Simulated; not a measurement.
Reaction (cleavage of the Al–B bond): `C[BH][AlH][F]` + `CNC` → `C[N](C)[AlH][F]` + `BC`

Calculated with an electronic-structure code (gas phase, PBE0-D4/def2-TZVP geometries, no zero-point term in ΔE). CBS: MP2 limit from def2 TZ/QZ plus the TZ coupled-cluster correction, frozen cores. This one scheme is used for every species. DFT in def2-TZVPP. Each species was taken in one conformer, which may not be the lowest.

`C[BH][AlH][F]`:

```xyz
9

C     1.115   -0.463    0.809
B    -0.130    0.412    0.491
Al   -1.189    0.451   -1.359
F    -2.346   -0.714   -1.609
H     0.651   -1.349    1.284
H     1.695   -0.842   -0.034
H     1.783   -0.050    1.569
H    -0.559    1.071    1.403
H    -1.019    1.485   -2.554
```

`CNC`:

```xyz
10

C     0.707    0.949   -0.247
N     0.190   -0.028    0.684
C    -0.863   -0.838    0.117
H     1.535    1.496    0.207
H    -0.077    1.675   -0.485
H     1.057    0.518   -1.202
H     0.941   -0.621    1.011
H    -1.730   -0.208   -0.101
H    -1.179   -1.595    0.838
H    -0.582   -1.348   -0.821
```

`C[N](C)[AlH][F]`:

Z-matrix (Å, degrees):
```
C
N 1 1.444
H 1 1.092 2 110.7
H 1 1.099 2 111.5 3 -120.1
H 1 1.099 2 111.4 3 120.1
C 2 1.443 1 112.9 3 -180.0
Al 2 1.762 1 124.3 3 0.0
H 6 1.094 2 110.9 1 180.0
H 6 1.099 2 111.6 1 -60.0
H 6 1.099 2 111.6 1 60.0
F 7 1.652 2 117.5 1 0.1
H 7 1.571 2 122.2 1 -179.9
```

`BC`:

```xyz
7

B     0.607   -0.414   -0.483
C    -0.515    0.262    0.343
H     1.303   -1.261    0.002
H     0.848   -0.058   -1.602
H    -0.923   -0.342    1.155
H     0.001    1.109    0.830
H    -1.321    0.705   -0.245
```

CCSD(T)/CBS gives -1.33 eV.

(1) Another level gave -1.36 eV. Which?
A. PBE/def2-TZVPP
B. B2PLYP/def2-TZVPP
C. ωB97X-V/def2-TZVPP
D. LC-ωPBE/def2-TZVPP

Largest T1 diagnostic among the species: 0.012.

Results:

(1) B. B2PLYP -1.36, PBE -1.16, LC-ωPBE -1.24, ωB97X-V -1.29 eV.

The D4 term adds −0.05 eV with B3LYP and −0.03 eV with PBE0; it sums over pairs of atoms, weighted by their polarisabilities, and B3LYP, whose exchange is more repulsive, gets the larger term. From PBE to PBE0 (25 % exact exchange), in def2-TZVPP and without D4, ΔE moves by −0.03 eV. Leaving LDA and LC-ωPBE aside and taking each functional with its dispersion term where it has one, the values, not all of them listed here, spread over 0.18 eV, from BHLYP-D4 to PBE-D4. LDA lies −0.10 eV from PBE without D4.

B3LYP here is the variant with VWN-RPA as its local correlation; programs differ in this.

CCSD(T)/CBS has its own doubt, a few kJ/mol and more with outer-core shells, so smaller differences from it don't rank the levels.

Wall times of runs on species here (7 to 12 atoms): LC-wPBE/def2-TZVPP single point (2 runs), 1.5 to 2.2 s each on 2 threads; PBE-D4/def2-TZVPP single point (4 runs), 1.5 to 2.2 s each on 2 to 4 threads; BHLYP-D4/def2-TZVPP single point (4 runs), 1.4 to 2.6 s each on 2 to 4 threads; wB97X-V/def2-TZVPP single point (4 runs), 3.7 to 7.5 s each on 2 to 4 threads; CCSD(T)/def2-TZVPP single point (4 runs), 7 s to 2.5 min each on 2 to 4 threads; PBE0-D4/def2-TZVP vibrational analysis (4 runs), 38 s to 2.2 min each on 2 to 4 threads. The processor was Arm Neoverse V2 (where recorded). Some hosts were shared, and the program was a development build.
